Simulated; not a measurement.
Values are calculated unless marked as measured or tabulated.
Q: The californium anion Cf-, configuration [Rn] 5f11 7s2. Code: a radial shooting solver on a logarithmic mesh with Libxc functionals. Model: scalar-relativistic Kohn-Sham, PBEsol, spin-polarised, spherical densities, point nucleus; open shells are filled with parallel spins first (spin-orbit coupling, left out, can overturn this in heavy ions); hard spherical wall at 2 bohr. Some entries of the table are withheld. Estimate them.

orbital,occ.,eigenvalue (hartree),<r> (bohr),r(max) (bohr)
1s down,1,-4985.945,0.01237,0.007186
1s up,1,-4985.945,0.01237,0.007186
2s up,1,-952.0673,0.05190,0.04362
2s down,1,-952.0667,0.05190,0.04362
2p up,3,-769.7816,0.04936,0.03807
2p down,3,-769.7810,0.04936,0.03807
3s up,1,-242.0199,0.1342,0.1241
3s down,1,-242.0057,0.1342,0.1241
3p up,3,-192.2290,0.1401,0.1287
3p down,3,-192.2140,0.1401,0.1286
3d up,5,-153.5150,0.1279,0.1055
3d down,5,-153.5030,0.1279,0.1055
4s up,1,-60.87356,0.2889,0.2755
4s down,1,-60.86383,0.2889,0.2756
4p up,3,-44.69218,0.3145,0.2981
4p down,3,-44.68386,0.3145,0.2981
4d up,5,-29.97061,0.3254,0.3007
4d down,5,-29.96141,0.3254,0.3007
4f up,7,-14.87252,0.3169,0.2581
4f down,7,-14.85848,0.3168,0.2581
5s up,1,-11.00852,0.5941,0.5651
5s down,1,-10.96507,0.5935,0.5647
5p up,3,-5.95907,0.6792,0.6344
5p down,3,-5.90359,0.6784,0.6338
5d up,5,-1.13610,0.8003,0.7169
5d down,5,-1.07188,0.7997,0.7159
6s up,1,1.11750,1.177,1.198
6s down,1,1.17631,1.179,1.199
6p up,3,2.72026,1.245,1.332
6p down,3,2.77176,1.246,1.334
5f up,7,3.22878,1.020,0.9264
5f down,4,3.29479,1.021,0.9263
6d up,0,4.83713,1.257,1.442
6d down,0,4.88216,1.259,1.443
6f up,0,7.79788,1.162,(1)
6f down,0,7.84183,1.161,(2)
7s up,1,8.07397,(3),1.611
7s down,1,8.11982,(4),1.611
7p up,0,10.29019,1.206,(5)
7p down,0,10.33665,1.205,(6)

A: 
(1) 6f up r(max) (bohr): 1.539
(2) 6f down r(max) (bohr): 1.540
(3) 7s up <r> (bohr): 1.226
(4) 7s down <r> (bohr): 1.226
(5) 7p up r(max) (bohr): 1.648
(6) 7p down r(max) (bohr): 1.649

Time and hardware: the run behind this took 0.36 s on one thread (processor not recorded).
